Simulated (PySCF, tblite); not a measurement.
Isomers of C5H10F2Si. Method: GFN2-xTB as coded in tblite; computed harmonic values from a numerical Hessian at the method's own geometry, unscaled. This tight-binding method is rough: wavenumbers can miss measured ones by several per cent, in bad cases by 10 to 20. Modes of hydrogen on silicon can be 10 to 20 % off. One conformer each.

Electronic energies: PBE0/pcSseg-1 single points on the GFN2-xTB geometries (PySCF, gas phase).

```csv
SMILES,"electronic energy, lowest = 0 (kJ/mol)"
C/C(CF)=C(/[SiH3])CF,443.3
FC(F)[C@H]1CC[SiH2]C1,283.1
CCC1C[Si](F)(F)C1,0.0
```

Question: How do GFN2-xTB zero-point energies change the relative energies?

Answer: 
```json
{"SMILES": "CCC1C[Si](F)(F)C1", "ZPE (kJ/mol)": "377.0", "of it from modes above 1550 cm⁻¹": "180.0", "electronic (kJ/mol)": "0.0", "with ZPE, lowest = 0 (kJ/mol)": "0.0", "lowest mode (cm⁻¹)": "31", "rings": "1"}
{"SMILES": "FC(F)[C@H]1CC[SiH2]C1", "ZPE (kJ/mol)": "364.2", "of it from modes above 1550 cm⁻¹": "169.4", "electronic (kJ/mol)": "283.1", "with ZPE, lowest = 0 (kJ/mol)": "270.2", "lowest mode (cm⁻¹)": "63", "rings": "1"}
{"SMILES": "C/C(CF)=C(/[SiH3])CF", "ZPE (kJ/mol)": "347.7", "of it from modes above 1550 cm⁻¹": "175.0", "electronic (kJ/mol)": "443.3", "with ZPE, lowest = 0 (kJ/mol)": "414.0", "lowest mode (cm⁻¹)": "26", "rings": "0"}
```

The zero-point energies span 29.3 kJ/mol, from `C/C(CF)=C(/[SiH3])CF` to `CCC1C[Si](F)(F)C1`. The order is unchanged.

Question: And how do the electronic energies of GFN2-xTB itself compare?

Answer: `CCC1C[Si](F)(F)C1` 0.0; `FC(F)[C@H]1CC[SiH2]C1` 234.6; `C/C(CF)=C(/[SiH3])CF` 323.3 kJ/mol, lowest = 0. Against the energies above, taken from the same isomer `CCC1C[Si](F)(F)C1`, the largest difference is 120.0 kJ/mol.

Question: What do entropy and thermal enthalpy add at 298.15 K and 1 bar (rigid rotor, harmonic oscillator, one conformer each)?

Answer: 
| SMILES | point group | symmetry number | S (J/(mol K)) | H − H(0) (kJ/mol) | ZPE + H − H(0) − TS (kJ/mol) |
| --- | --- | --- | --- | --- | --- |
| CCC1C[Si](F)(F)C1 | C1 | 1 | 408.7 | 27.95 | 283.1 |
| FC(F)[C@H]1CC[SiH2]C1 | C1 | 1 | 386.7 | 25.74 | 274.6 |
| C/C(CF)=C(/[SiH3])CF | C1 | 1 | 442.3 | 31.45 | 247.2 |

Wall time of the runs with 18 atoms in the input: PBE0/pcSseg-1 NMR shielding in PySCF (3 runs), 24 to 44 s each. They ran on one thread of Arm Neoverse V1 or Arm Neoverse V2. Each time covers all that its run computed. The hosts were shared with other jobs.
